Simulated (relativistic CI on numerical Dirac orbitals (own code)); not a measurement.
## Inner-shell lines of Mt¹⁰⁶⁺

Calculated at this level of theory: Dirac-Coulomb-Breit CI, orbitals from a KLI potential per configuration, a model potential for QED, unscaled Slater integrals (own radial code, finite nucleus).

CI space: 1s2 2s, 1s 2s 2p, 1s 2s 3p, 1s 2p2, 1s 2p 3p, 1s2 2p. Levels of other configurations are missing.

The table holds the strongest lines. The upper levels have an inner-shell vacancy. Auger decay, open to those above the ionisation limit, is not computed, and radiative decays to configurations outside the model are missing too. Absolute energies can be off by a few tenths of a per cent, so close lines can change order. LS names give the leading component, which can be well under half, for lower levels too. Brackets number the levels in order of energy.

```
  E (eV)                  Upper               Lower   A (s⁻¹)  gA (s⁻¹)
144215.1   1s 2s 2p 4P°_3/2 [4]   1s2 2s 2S_1/2 [1]  5.92e+16  2.37e+17
144291.6      1s 2p2 4P_1/2 [6]  1s2 2p 2P°_1/2 [2]  9.19e+16  1.84e+17
144331.6   1s 2s 2p 4P°_1/2 [5]   1s2 2s 2S_1/2 [1]  3.37e+16  6.75e+16
144396.5     1s 2p2 2D_5/2 [10]  1s2 2p 2P°_3/2 [3]  6.08e+16  3.65e+17
144430.1     1s 2p2 4P_3/2 [12]  1s2 2p 2P°_3/2 [3]  6.01e+16  2.40e+17
144461.3     1s 2p2 2P_1/2 [13]  1s2 2p 2P°_3/2 [3]  6.13e+16  1.23e+17
154475.6     1s 2p2 4P_3/2 [12]  1s2 2p 2P°_1/2 [2]  4.21e+16  1.68e+17
154506.9     1s 2p2 2P_1/2 [13]  1s2 2p 2P°_1/2 [2]  9.19e+16  1.84e+17
154672.0   1s 2s 2p 2P°_3/2 [9]   1s2 2s 2S_1/2 [1]  6.61e+16  2.64e+17
154722.6     1s 2p2 2D_3/2 [14]  1s2 2p 2P°_1/2 [2]  4.97e+16  1.99e+17
154766.1  1s 2s 2p 2P°_1/2 [11]   1s2 2s 2S_1/2 [1]  8.84e+16  1.77e+17
154811.9     1s 2p2 4P_5/2 [16]  1s2 2p 2P°_3/2 [3]  2.32e+16  1.39e+17
154905.2     1s 2p2 2P_3/2 [17]  1s2 2p 2P°_3/2 [3]  1.38e+17  5.51e+17
154969.3     1s 2p2 2S_1/2 [18]  1s2 2p 2P°_3/2 [3]  6.92e+16  1.38e+17
155062.9  1s 2s 2p 2P°_3/2 [15]   1s2 2s 2S_1/2 [1]  2.55e+16  1.02e+17
174188.8   1s 2p 3p 2D_5/2 [33]  1s2 2p 2P°_3/2 [3]  1.14e+16  6.84e+16
176868.0   1s 2p 3p 2D_3/2 [29]  1s2 2p 2P°_1/2 [2]  1.58e+16  6.32e+16
177100.1  1s 2s 3p 2P°_3/2 [26]   1s2 2s 2S_1/2 [1]  1.65e+16  6.61e+16
177299.4   1s 2p 3p 4P_5/2 [40]  1s2 2p 2P°_3/2 [3]  1.68e+16  1.01e+17
177376.1   1s 2p 3p 2P_3/2 [42]  1s2 2p 2P°_3/2 [3]  1.52e+16  6.08e+16
```

Timing: the run behind this took 0.44 s of wall time on one thread (processor not recorded).
